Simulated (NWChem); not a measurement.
System: C3H12InP; SMILES of its parts P.[CH3][In]([CH3])[CH3]

```xyz
17

In    -0.0006     0.5229     0.0006
C      0.7327     0.7061     2.0521
H      0.0331     0.2600     2.7752
H      0.8423     1.7721     2.3088
H      1.7187     0.2324     2.1749
C     -2.1440     0.7075    -0.3881
H     -2.4231     0.2518    -1.3503
H     -2.4184     1.7739    -0.4332
H     -2.7430     0.2438     0.4104
C      1.4081     0.7231    -1.6589
H      1.5790     1.7914    -1.8686
H      1.0193     0.2621    -2.5797
H      2.3831     0.2712    -1.4211
P      0.0032    -2.3966    -0.0045
H     -0.7828    -3.1158     0.9365
H      1.2095    -3.1180     0.2069
H     -0.4188    -3.1189    -1.1537
```
Atoms are numbered in this order, from 1.

Program: NWChem. All runs use the structure optimised with PBE0/def2-SVP (def2 core potentials past Kr). No frequency run checked for a minimum.

**Question.** What does the run give for PBE0/STO-3G, non-relativistic? Quantities: highest occupied level (eV); orbital gap (eV); dipole (D).

**Answer.** 
```json
{
  "highest occupied level (eV)": "-3.48",
  "orbital gap (eV)": "8.06",
  "dipole (D)": "4.34"
}
```
